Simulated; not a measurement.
The numbers below are computed, except where a source is named.
Q: Ra IV, configuration [Hg] 6p5. Level of theory: Dirac Kohn-Sham, PBE, spin-unpolarised, spherical densities, finite nucleus; open shells are shared between the two j in proportion to 2j + 1; Fermi nuclear charge, rms radius 5.7211 fm (a radial shooting solver on a logarithmic mesh with Libxc functionals). Some entries of the table are withheld. Estimate them.

orbital,occ.,eigenvalue (Ry),<r^2> (bohr^2)
1s1/2,2,-7638.343,0.0002965
2s1/2,2,-1403.913,(1)
2p1/2,2,-1352.844,0.003056
2p3/2,4,-1126.838,0.004227
3s1/2,2,-349.5462,0.02844
3p1/2,2,(2),(3)
3p3/2,4,(4),(5)
3d3/2,4,-236.6257,0.02404
3d5/2,6,-225.9560,0.02571
4s1/2,2,(6),0.1335
4p1/2,2,-76.65525,0.1340
4p3/2,4,-63.55918,0.1628
4d3/2,4,-46.65094,0.1647
4d5/2,6,-44.21768,0.1741
4f5/2,6,-22.08778,0.1748
4f7/2,8,-21.48274,0.1798
5s1/2,2,-19.52046,0.6000
5p1/2,2,-15.63088,0.6625
5p3/2,4,-12.75678,0.8093
5d3/2,4,-7.09299,1.086
5d5/2,6,-6.68336,1.155
6s1/2,2,-4.26933,(7)
6p1/2,1.66667,-3.20350,(8)
6p3/2,3.33333,-2.74479,(9)

A: 
(1) 2s1/2 <r^2> (bohr^2): 0.004399
(2) 3p1/2 eigenvalue (Ry): -326.1330
(3) 3p1/2 <r^2> (bohr^2): 0.02565
(4) 3p3/2 eigenvalue (Ry): -274.6893
(5) 3p3/2 <r^2> (bohr^2): 0.03185
(6) 4s1/2 eigenvalue (Ry): -87.09827
(7) 6s1/2 <r^2> (bohr^2): 3.033
(8) 6p1/2 <r^2> (bohr^2): 3.825
(9) 6p3/2 <r^2> (bohr^2): 4.728

Cost: the calculation behind this took 0.17 s of wall time on one thread (processor not recorded).
